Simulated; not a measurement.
The numbers below are computed, except where a source is named.
All-electron atom: Tb IV in [Kr] 4d10 4f8 5s1.75 5p6 5f0.25 (fractional occupations, a model configuration). Code: a radial shooting solver on a logarithmic mesh with Libxc functionals. Model: scalar-relativistic Kohn-Sham, exchange-only LDA, spin-polarised, spherical densities, point nucleus; open shells are filled with parallel spins first (spin-orbit coupling, left out, can overturn this in heavy ions).

Normalised radial functions P(r) = r R(r), r in bohr:

r           5s up  4f down    5f up
0.001054   0.0482   0.0000   0.0000
0.001689   0.0697   0.0000   0.0000
0.002708   0.0979   0.0000   0.0000
0.004342   0.1308   0.0000   0.0000
0.00696    0.1599   0.0000   0.0000
0.01116    0.1646   0.0001   0.0000
0.01789    0.1094   0.0003   0.0000
0.02868   -0.0357   0.0016   0.0002
0.04598   -0.2207   0.0079   0.0011
0.07372   -0.2293   0.0349   0.0051
0.1182     0.1272   0.1289   0.0188
0.1895     0.3776   0.3713   0.0540
0.3038    -0.1975   0.7727   0.1112
0.487     -0.5096   1.0760   0.1479
0.7807     0.5121   0.9765   0.1057
1.252      1.0315   0.6046  -0.0224
2.007      0.4463   0.2556  -0.2221
3.217      0.0511   0.0613  -0.4390
5.158      0.0009   0.0054  -0.4651
8.269      0.0000   0.0001  -0.1763
13.26      0.0000   0.0000  -0.0124

5s up: eigenvalue -78.654 eV, 4 radial nodes at r = 0.0261, 0.104, 0.271, 0.640 bohr, <r> = 1.29 bohr, 90 % of the charge inside 1.85 bohr. 4f down: eigenvalue -32.058 eV, 0 radial nodes, <r> = 0.846 bohr, 90 % of the charge inside 1.46 bohr. 5f up: eigenvalue -9.969 eV, 1 radial node at r = 1.17 bohr, <r> = 4.78 bohr, 90 % of the charge inside 7.02 bohr.

The run behind this took 0.4 s on one thread of Arm Neoverse N1. The host was shared with other jobs.
